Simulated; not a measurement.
Input (CAM-B3LYP/def2-TZVPD):

Input:
```yaml
crystal:
  periodic: [false, false, false]
  atoms:
    - {symbol: B, position_ang: [-0.69550610, 0.84456933, -0.96910073]}
    - {symbol: H, position_ang: [-1.34476674, 0.15754573, -1.73723420]}
    - {symbol: O, position_ang: [-0.52308448, 2.08483335, -0.86299569]}
    - {symbol: Se, position_ang: [0.23658860, -0.62929762, 0.36130393]}
    - {symbol: H, position_ang: [0.96296081, 0.33705993, 1.20236960]}
basis:
  gaussian:
    orbitals: def2-TZVPD
hamiltonian:
  xc: {name: CAM-B3LYP}
total_charge: -1
output: {forces: true}
```

End of the output:

```
integrals: 0.08 GiB planned
895 factors; their error is unknown
integrals: 0.11 GiB planned
285 factors; integrals over basis functions are off by at most 4.1e-5 eV
mean field: 0.73 GiB planned
mean field evaluation 1: about -68110.3348 eV, gradient 2.9e1 eV
mean field evaluation 2: about -68107.8737 eV, gradient 4.9e1 eV
mean field evaluation 4: about -68111.8174 eV, gradient 1.4e0 eV
mean field evaluation 8: about -68112.0398 eV, gradient 2.8e-1 eV
mean field evaluation 16: about -68112.0399 eV, gradient 5.7e-5 eV
mean field -68112.03988966 eV, -2503.0712979460 hartree, gradient 5.7e-5 eV, S^2 0.000000; 0 other end points of the search recorded, 0 dependent functions left out
the calculation of the forces begins
reference -68112.04001084 eV, -2503.0713023995 hartree; 25, 25 occupied and 127, 127 virtual orbitals, 895 factors
Total energy: -68112.04001084 eV, -2503.0713023995 hartree
Atom 0 at    -0.695506     0.844569    -0.969101 Å, force     0.049108     0.120963     0.051715 eV/Å
Atom 1 at    -1.344767     0.157546    -1.737234 Å, force     0.022842     0.043622     0.025224 eV/Å
Atom 2 at    -0.523084     2.084833    -0.862996 Å, force    -0.019284    -0.305552     0.003572 eV/Å
Atom 3 at     0.236589    -0.629298     0.361304 Å, force     0.014249     0.247023    -0.004605 eV/Å
Atom 4 at     0.962961     0.337060     1.202370 Å, force    -0.066916    -0.106056    -0.075906 eV/Å
Dipole moment:     0.227231    -0.746515     0.360164 e Å
```
